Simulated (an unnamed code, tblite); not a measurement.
Cost and result up the ladder for Ru(C5H4COMe)2 (C₁₄H₁₄O₂Ru) (31 atoms). Total charge 0; singlet. Geometry: PBE-D4/def2-SVP.

```
atom   x (Å)   y (Å)   z (Å)
 Ru1   0.012  -0.002  -0.014
  C2  -0.896   1.874  -0.598
  C3  -0.565   3.125   0.140
  C4   0.640   3.912  -0.348
  O5  -1.240   3.492   1.096
  C6  -1.938   0.952  -0.192
  C7  -1.897  -0.177  -1.075
  C8  -0.836   0.030  -2.031
  C9  -0.212   1.293  -1.740
 H10   0.817   4.768   0.328
 H11   1.541   3.267  -0.386
 H12   0.465   4.288  -1.378
 H13  -2.623   1.120   0.646
 H14  -2.553  -1.055  -1.023
 H15  -0.562  -0.650  -2.848
 H16   0.613   1.747  -2.301
 C17   0.469  -1.814   1.078
 C18  -0.452  -2.983   1.003
 C19  -0.216  -3.972  -0.125
 O20  -1.355  -3.128   1.819
 C21   0.311  -0.724   2.019
 C22   1.314   0.259   1.728
 C23   2.099  -0.206   0.610
 C24   1.580  -1.485   0.201
 H25  -1.008  -4.743  -0.109
 H26  -0.212  -3.455  -1.107
 H27   0.774  -4.461  -0.011
 H28  -0.450  -0.688   2.806
 H29   1.452   1.210   2.258
 H30   2.953   0.315   0.160
 H31   1.975  -2.110  -0.608
```

The unnamed code on 2 threads of AMD EPYC 7R13 on a shared host and a share (18 GiB) of an NVIDIA H100 80GB HBM3; xTB runs through tblite. Times are rough, summed over both states, and most runs start from the orbitals of an earlier one. B2PLYP/def2-TZVP serves as the yardstick here, not as an exact answer. The other state is a triplet at its own geometry.

In the def2 sets Ru takes a core potential; there is no spin–orbit coupling. The xTB rows come from tblite. Correlated methods freeze 16 core orbitals; core or outer-core shells of Ru are correlated, in sets that lack core-valence functions. Single mean-field runs in def2-TZVP are fitted with def2-universal-jkfit.

Run but left out: HF/def2-TZVP (triplet: ⟨S²⟩ 2.36, where a pure state has 2.00).

Correlated methods converge slowly with the basis.

xTB has no spin-polarisation term.

| level | functions | wall time | triplet − singlet (eV) | difference from B2PLYP/def2-TZVP (eV) | remarks |
| --- | --- | --- | --- | --- | --- |
| GFN1-xTB | 101 | – | 1.72 | -0.82 | – |
| GFN2-xTB | 87 | – | 1.30 | -1.23 | – |
| PBE-D4/def2-TZVP (with forces) | 620 | 12 s | 2.36 | -0.17 | – |
| BLYP-D4/def2-TZVP | 620 | 13 s | 2.13 | -0.41 | – |
| PBE0-D4/def2-TZVP | 620 | 13 s | 2.33 | -0.21 | – |
| r2SCAN-D4/def2-TZVP (with forces) | 620 | 17 s | 2.23 | -0.30 | – |
| B2PLYP/def2-TZVP | 620 | 22 s | 2.53 | 0.00 | test for broken spin undecided (singlet) |
